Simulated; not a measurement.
Reactions of C2H5FS2 (`CC(F)(S)S`).

Program: an electronic-structure code. Geometries: PBE0-D4/def2-TZVP. ΔE: electronic, gas phase. CBS: MP2 limit from def2 TZ/QZ plus the TZ coupled-cluster correction, frozen cores. This one scheme is used for every species, atoms too. Functionals use def2-TZVPP. Open shells (•) are unrestricted, without spin–orbit coupling. Spin–orbit coupling would lower the free atoms: a little for C, F, S. One conformer a species, not always the lowest.

| reaction | ωB97X-V (kJ/mol) | CCSD(T)/CBS(def2) (kJ/mol) |
| --- | --- | --- |
| `CC(F)(S)S` + H₂O → `CC(O)(S)S` + H–F | -3 | -10 |
| `CC(F)(S)S` + `BSC(O)O` → `BSC(O)OC` + `FC(S)S` | 56 | 62 |
| `CC(F)(S)S` → `[CH2]` (triplet) + `FC(S)S` | 465 | 457 |
| `CC(F)(S)S` + `CN[SiH3]` → `CN(C)[SiH3]` + `FC(S)S` | 45 | 49 |
| `CC(F)(S)S` + H₂ → `CC(F)S` + H₂S | -78 | -75 |
| `CC(F)(S)S` + H₂ → `FC(S)S` + CH₄ | -49 | -46 |
| `CC(F)(S)S` + NH₃ → `CC(N)(S)S` + H–F | -4 | -17 |
| `CC(F)(S)S` → 2 C• + F• + 5 H• + 2 S• | 3517 | 3500 |
| `CC(F)(S)S` + H₂O → `CC(O)(F)S` + H₂S | -27 | -13 |

Largest T1 diagnostic: 0.014, for `BSC(O)O`.

Wall-clock times of runs on species here: CCSD(T)/def2-TZVPP single point (17 runs), 0.1 s to 4 min each. They ran on 2 to 4 threads of various AMD EPYC, Arm Neoverse and Intel Xeon processors (where recorded), plus one NVIDIA H100 GPU for one of the runs. Some shared hosts and GPUs; development build.
